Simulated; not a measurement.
H5NSi2, SMILES `N[Si][SiH3]` (charge 0, multiplicity 3).

Z-matrix (Å, degrees):
```
Si
N 1 1.7231
H 2 1.0079 1 121.91
H 2 1.0079 3 111.72 1 -156.70
Si 1 2.3374 2 116.81 3 102.73
H 5 1.4868 1 106.18 2 -179.64
H 5 1.4905 6 109.06 1 -121.11
H 5 1.4905 6 109.03 7 -117.72
```
Charge 0, spin multiplicity 3.

**Question.** Give the CASSCF energy and the corrected energy for frozen-core SC-NEVPT2@CASSCF(2e,2o)/cc-pVTZ // PBE0-D3(BJ)/def2-TZVP.

**Answer.** 
```json
{
  "CASSCF energy": "-635.2252 Ha",
  "corrected_energy": "-635.6518 Ha"
}
```
